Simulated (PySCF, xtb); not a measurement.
Ga2(mu-F)2(H)4 (F2Ga2H4), SMILES [GaH2][F].[GaH2][F] (of the two monomers; the molecule is their bridged dimer), neutral, multiplicity 1.

Harmonic wavenumbers (cm⁻¹) from GFN2-xTB (xtb) at its own minimum, in rising order: 72, 130, 160, 252, 279, 292, 296, 315, 368, 394, 457, 473, 585, 595, 1770, 1772, 1773, 1786.

### Question
What does PBE-D3(BJ)/def2-SVP run with PySCF give at its own minimum? (An estimate is asked for; the answer gives what the named calculation found.)

### Answer
76, 211, 320, 384, 402, 414, 445, 463, 466, 518, 654, 675, 692, 710, 1958, 1963, 1981, 1984. Paired by order, the mean absolute difference is 141 cm⁻¹ and the zero-point energies are 16.8 and 20.5 kcal/mol.
